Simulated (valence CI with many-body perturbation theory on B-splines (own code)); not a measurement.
## Ts³⁶⁺: electric-dipole lines

Computed by configuration interaction combined with many-body perturbation theory (CI+MBPT): three valence electrons over a frozen Dirac-Fock core [Xe] 4f14 5d10, a basis of 7 s, 7 p, 7 d, 7 f, 4 g, 2 h functions for each j, with the one-electron correlation potential Σ1, the two-electron term Σ2, the three-electron term Σ3, Breit, model QED; selected CI, second order for the rest, scaled by the run's own slope (own B-spline code, finite nucleus).

The last digits are not significant, and no measured levels were compared; by estimate large intervals hold to a few tenths of a per cent, small ones and those within an open d or f shell to about a per cent. Excitations out of the core, of the other parity, are not computed and may begin above about 180 eV (a cautious bound); beyond it only levels of the ground parity were kept, without lifetimes. The start configuration was taken from a lighter ion of the sequence.

Lines 101 to 150 of 586 in falling wavelength, among levels below 180.17 eV, chosen from the strongest by gf and those to the six lowest levels. Wavelengths and rates use the calculated energies. Electric multipoles are in the length gauge, E1 and E2 with the static RPA response of the core. Weak lines are less certain than strong ones. Lines between different terms over intervals too small for the method are left out, as are lines whose strength nearly cancels.

Levels are named by their leading jj configuration (3d3/2^4 stands for four electrons in 3d with j = 3/2), which in mixed levels can hold well under half, so a name can repeat and another be missing. Letters in brackets count levels of one name in rising energy.

| λ vac (Å) | Upper | Lower | A (s⁻¹) | S (a.u.) with core polarisation | S without |
| --- | --- | --- | --- | --- | --- |
| 221.6 | (5f7/2^2 6s) J=11/2 | (5f5/2^3) J=9/2 | 2.47e+03 | 1.59e-07 | 2.61e-07 |
| 221.1 | (5f7/2^2 6s) J=7/2 | (5f5/2^3) J=9/2 | 1.25e+03 | 5.35e-08 | 8.37e-08 |
| 220.6 | (5f5/2^2 6p1/2) J=9/2 | (5f5/2^2 6s) J=9/2 | 8.25e+09 | 4.37e-01 | 6.49e-01 |
| 219.9 | (5f7/2 6s 6p1/2) J=9/2 | (5f7/2 6s^2) J=7/2 | 1.05e+10 | 5.50e-01 | 8.21e-01 |
| 219.6 | (5f5/2 5f7/2 6p1/2) J=7/2 [a] | (5f5/2 5f7/2 6s) J=7/2 [b] | 2.32e+07 | 9.69e-04 | 1.46e-03 |
| 219.4 | (5f5/2 5f7/2 6p1/2) J=11/2 [a] | (5f5/2 5f7/2 6s) J=9/2 [b] | 3.68e+09 | 2.30e-01 | 3.41e-01 |
| 219.1 | (5f5/2 5f7/2 6p1/2) J=9/2 [a] | (5f5/2 5f7/2 6s) J=9/2 [b] | 3.41e+07 | 1.77e-03 | 2.61e-03 |
| 219.1 | (5f5/2 5f7/2 6p1/2) J=7/2 [b] | (5f5/2 5f7/2 6s) J=5/2 [b] | 4.36e+08 | 1.81e-02 | 2.66e-02 |
| 219.0 | (5f5/2 6s 6p1/2) J=3/2 | (5f5/2 6s^2) J=5/2 | 1.04e+10 | 2.17e-01 | 3.24e-01 |
| 218.7 | (5f5/2 6s 6p1/2) J=5/2 [b] | (5f5/2 6s^2) J=5/2 | 1.07e+10 | 3.32e-01 | 4.96e-01 |
| 217.5 | (5f7/2 6s 6p1/2) J=5/2 | (5f7/2 6s^2) J=7/2 | 1.09e+10 | 3.33e-01 | 4.98e-01 |
| 217.4 | (5f5/2^2 6p1/2) J=5/2 | (5f5/2^2 6s) J=5/2 | 9.44e+09 | 2.87e-01 | 4.26e-01 |
| 217.3 | (5f7/2 6s 6p1/2) J=7/2 [b] | (5f7/2 6s^2) J=7/2 | 1.14e+10 | 4.63e-01 | 6.93e-01 |
| 217.3 | (5f5/2 5f7/2 6p1/2) J=5/2 [a] | (5f5/2 5f7/2 6s) J=7/2 [b] | 4.83e+09 | 1.47e-01 | 2.19e-01 |
| 217.2 | (5f5/2 5f7/2 6p1/2) J=1/2 | (5f5/2 5f7/2 6s) J=3/2 [b] | 1.20e+10 | 1.22e-01 | 1.81e-01 |
| 217.2 | (5f5/2 5f7/2 6p1/2) J=7/2 [a] | (5f5/2 5f7/2 6s) J=5/2 [a] | 5.40e+09 | 2.18e-01 | 3.24e-01 |
| 217.1 | (5f7/2^2 6p1/2) J=11/2 | (5f7/2^2 6s) J=11/2 | 6.32e+09 | 3.84e-01 | 5.70e-01 |
| 216.9 | (5f5/2 5f7/2 6p1/2) J=7/2 [a] | (5f5/2 5f7/2 6s) J=9/2 [b] | 5.18e+09 | 2.09e-01 | 3.11e-01 |
| 216.2 | (5f5/2 5f7/2 6p1/2) J=5/2 [b] | (5f5/2 5f7/2 6s) J=3/2 [b] | 3.46e+09 | 1.03e-01 | 1.53e-01 |
| 216.2 | (5f7/2^2 6p1/2) J=7/2 | (5f7/2^2 6s) J=7/2 | 5.31e+09 | 2.12e-01 | 3.14e-01 |
| 215.8 | (5f5/2 5f7/2 6p1/2) J=13/2 | (5f5/2 5f7/2 6s) J=11/2 [b] | 1.19e+10 | 8.30e-01 | 1.23e+00 |
| 215.4 | (5f5/2^2 6p1/2) J=9/2 | (5f5/2^2 6s) J=7/2 | 1.25e+10 | 6.18e-01 | 9.15e-01 |
| 215.2 | (5f5/2 5f7/2 6p1/2) J=3/2 [a] | (5f5/2 5f7/2 6s) J=5/2 [b] | 1.36e+10 | 2.68e-01 | 3.98e-01 |
| 215.1 | (5f5/2 5f7/2 6p1/2) J=3/2 [a] | (5f5/2 5f7/2 6s) J=3/2 [a] | 5.07e+09 | 9.96e-02 | 1.48e-01 |
| 214.9 | (5f5/2 5f7/2 6p1/2) J=9/2 [a] | (5f5/2 5f7/2 6s) J=7/2 [a] | 1.17e+09 | 5.74e-02 | 8.48e-02 |
| 214.9 | (5f5/2 5f7/2 6p1/2) J=5/2 [a] | (5f5/2 5f7/2 6s) J=5/2 [a] | 5.43e+09 | 1.59e-01 | 2.36e-01 |
| 214.9 | (5f7/2^2 6p1/2) J=3/2 | (5f7/2^2 6s) J=3/2 | 3.76e+09 | 7.36e-02 | 1.09e-01 |
| 213.9 | (5f5/2 5f7/2 6p1/2) J=9/2 [b] | (5f5/2 5f7/2 6s) J=7/2 [b] | 5.59e+09 | 2.70e-01 | 4.00e-01 |
| 213.7 | (5f5/2^2 6p1/2) J=5/2 | (5f5/2^2 6s) J=3/2 | 1.20e+10 | 3.46e-01 | 5.14e-01 |
| 213.6 | (5f5/2^2 6p1/2) J=1/2 | (5f5/2^2 6s) J=1/2 | 2.17e+10 | 2.09e-01 | 3.10e-01 |
| 213.6 | (5f5/2 5f7/2 6p1/2) J=11/2 [a] | (5f5/2 5f7/2 6s) J=9/2 [a] | 8.32e+09 | 4.80e-01 | 7.10e-01 |
| 213.3 | (5f5/2 5f7/2 6p1/2) J=9/2 [a] | (5f5/2 5f7/2 6s) J=9/2 [a] | 7.28e+09 | 3.49e-01 | 5.18e-01 |
| 213.2 | (5f5/2 5f7/2 6p1/2) J=3/2 [b] | (5f5/2 5f7/2 6s) J=1/2 | 7.77e+09 | 1.49e-01 | 2.20e-01 |
| 213.1 | (5f7/2^2 6p1/2) J=5/2 | (5f7/2^2 6s) J=3/2 | 1.18e+10 | 3.37e-01 | 5.00e-01 |
| 212.9 | (5f7/2^2 6p1/2) J=9/2 | (5f7/2^2 6s) J=7/2 | 1.27e+10 | 6.05e-01 | 8.97e-01 |
| 212.8 | (5f5/2 5f7/2 6p1/2) J=7/2 [a] | (5f5/2 5f7/2 6s) J=7/2 [a] | 7.77e+09 | 2.96e-01 | 4.39e-01 |
| 212.7 | (5f7/2^2 6p1/2) J=13/2 | (5f7/2^2 6s) J=11/2 | 1.26e+10 | 8.39e-01 | 1.24e+00 |
| 212.5 | (5f5/2 5f7/2 6p1/2) J=13/2 | (5f5/2 5f7/2 6s) J=13/2 | 9.29e+09 | 6.16e-01 | 9.16e-01 |
| 212.4 | (5f5/2 5f7/2 6p1/2) J=11/2 [a] | (5f5/2 5f7/2 6s) J=11/2 [a] | 9.10e+09 | 5.16e-01 | 7.67e-01 |
| 212.3 | (5f5/2 5f7/2 6p1/2) J=11/2 [b] | (5f5/2 5f7/2 6s) J=11/2 [b] | 7.05e+09 | 3.99e-01 | 5.94e-01 |
| 212.2 | (5f7/2^2 6p1/2) J=1/2 | (5f7/2^2 6s) J=1/2 | 2.20e+10 | 2.07e-01 | 3.07e-01 |
| 212.2 | (5f5/2 5f7/2 6p1/2) J=9/2 [a] | (5f5/2 5f7/2 6s) J=11/2 [a] | 1.07e+10 | 5.04e-01 | 7.48e-01 |
| 211.6 | (5f5/2^2 6p1/2) J=3/2 | (5f5/2^2 6s) J=5/2 | 1.82e+10 | 3.40e-01 | 5.05e-01 |
| 211.4 | (5f5/2 5f7/2 6p1/2) J=9/2 [b] | (5f5/2 5f7/2 6s) J=9/2 [b] | 8.23e+09 | 3.83e-01 | 5.69e-01 |
| 211.3 | (5f5/2 5f7/2 6p1/2) J=7/2 [b] | (5f5/2 5f7/2 6s) J=7/2 [b] | 6.92e+09 | 2.58e-01 | 3.82e-01 |
| 211.2 | (5f5/2 5f7/2 6p1/2) J=7/2 [a] | (5f5/2 5f7/2 6s) J=9/2 [a] | 2.46e+09 | 9.17e-02 | 1.36e-01 |
| 210.8 | (5f5/2 5f7/2 6p1/2) J=1/2 | (5f5/2 5f7/2 6s) J=3/2 [a] | 7.01e+09 | 6.48e-02 | 9.59e-02 |
| 210.7 | (5f7/2^2 6p1/2) J=11/2 | (5f7/2^2 6s) J=13/2 | 1.62e+10 | 8.95e-01 | 1.33e+00 |
| 210.6 | (5f7/2^2 6p1/2) J=7/2 | (5f7/2^2 6s) J=9/2 | 1.73e+10 | 6.37e-01 | 9.47e-01 |
| 210.6 | (5f5/2 5f7/2 6p1/2) J=5/2 [a] | (5f5/2 5f7/2 6s) J=7/2 [a] | 1.07e+10 | 2.95e-01 | 4.38e-01 |

Run time: the run behind this took 1.7 min of wall time on one thread of Intel Xeon at 2.3 GHz. The host was shared, so the time is rough.
